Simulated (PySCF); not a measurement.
Intended: Cl$_{2}$Sr, singlet, at a GFN2-xTB geometry (such geometries of metal compounds can be far from the true shape) (core potentials on Sr), B3LYP/def2-SV(P) (PySCF).

Here is a job for PySCF.
```python
from pyscf import gto, scf, dft

mol = gto.M(
    atom='''
Sr    0.29122395   -0.61094818    0.12088586
Cl    1.08031446    1.07365832   -1.54654975
Cl   -1.73128564    0.29199055    1.27633429
''',
    basis='def2-sv(p)',
    ecp={'Sr': 'def2-sv(p)'},
    verbose=4,
    charge=1,
)

mf = dft.RKS(mol)
mf.xc = 'b3lyp'
mf.kernel()
mf.analyze()
```

Output, abridged:

```
Traceback (most recent call last):
  File "input.py", line 3, in <module>
  File "site-packages/pyscf/gto/mole.py", line 119, in M
  File "site-packages/pyscf/gto/mole.py", line 2604, in build
  File "site-packages/pyscf/gto/mole.py", line 2392, in nelec
RuntimeError: Electron number 43 and spin 0 are not consistent
Note mol.spin = 2S = Nalpha - Nbeta, not 2S+1
```

Q: Diagnose this run.

A: The charge was typed as 1. The program stops before any SCF cycle: `RuntimeError: Electron number 43 and spin 0 are not consistent`. Mend: charge=0.
```diff
     ecp={'Sr': 'def2-sv(p)'},
-    charge=1,
 )
```
The mended run converges to -951.02573 Eh.
